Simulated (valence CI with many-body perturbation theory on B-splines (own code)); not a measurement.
Questions on Bk⁹⁰⁺

Calculated by relativistic CI+MBPT: five valence electrons over a frozen Dirac-Fock core [He], a basis of 9 s, 9 p, 8 d, 6 f, 3 g, 1 h functions for each j, with the one-electron correlation potential Σ1, the two-electron term Σ2, the three-electron term Σ3, Breit, model QED; selected CI, second order for the rest (own B-spline code, finite nucleus).

No measured spectrum was set against this ion. As an estimate, large intervals hold to a few tenths of a per cent, small ones and those within an open d or f shell to about a per cent. Among the levels kept, up to 1500 cm⁻¹ of a level comes from second order outside the variational space, and about a tenth of that is noise between levels of different J, which matters for small intervals.

Levels are named by their leading jj configuration (3d3/2^4 stands for four electrons in 3d with j = 3/2), which in mixed levels can hold well under half, so a name can repeat and another be missing.

Rates and lifetimes use the calculated energies. Strong lines usually hold to 10 to 20 %, long lifetimes can be off by a factor of two.

(1) What is the ground level?

(2) What is the ionisation energy?

(3) Among levels below 22771 eV, which E1 lines absorb most strongly from the ground level?

(4) How well does LS coupling describe the low levels?

(5) Where does the other parity begin?

(6) What are the static dipole polarisabilities of the lowest levels?

(7) Name the longest-lived excited levels whose lifetime is computed, and their main decay.

Answers

(1) (2s^2 2p1/2^2 2p3/2) J=3/2, composition 50 % 2s²2p³ ²P° + 28 % 2s²2p³ ²D° + 23 % 2s²2p³ ⁴S°, g = 1.276.

(2) 29793 eV; NIST lists 29800 ± 300 eV (theoretical).

(3) to (2s^2 2p1/2^2 3d5/2) J=5/2 at 0.07266 nm, f = 0.540; to (2s^2 2p1/2 2p3/2 3d3/2) J=5/2 at 0.05654 nm, f = 0.440; to (2s^2 2p1/2 2p3/2 3d3/2) J=3/2 at 0.05652 nm, f = 0.261.

(4) Among the lowest 20 levels the leading LS term, summed over configurations, holds 64 % on average. For single configurations the figures are 64 % in LS and 100 % in jj coupling. Terms mix most in the J = 3/2 level at 16584 eV, where the leading one holds 36 %.

(5) At (2s 2p1/2^2 2p3/2^2) J=5/2, 5692 eV.

(6) (2s^2 2p1/2^2 2p3/2) J=3/2 1.29e-05 (tensor 2.0e-06) bohr³, of which the core gives 5.41e-08.

(7) (2s^2 2p1/2 2p3/2^2) J=5/2 at 5166 eV lives 4.67 ps, mostly by M1 to (2s^2 2p1/2^2 2p3/2) J=3/2; (2s^2 2p1/2 2p3/2^2) J=1/2 at 5252 eV lives 1.62 ps, mostly by M1 to (2s^2 2p1/2^2 2p3/2) J=3/2.

Time and hardware: the calculation behind this took 2.8 min on one thread of Arm Neoverse V1. The host was shared with other jobs, which can slow a run.
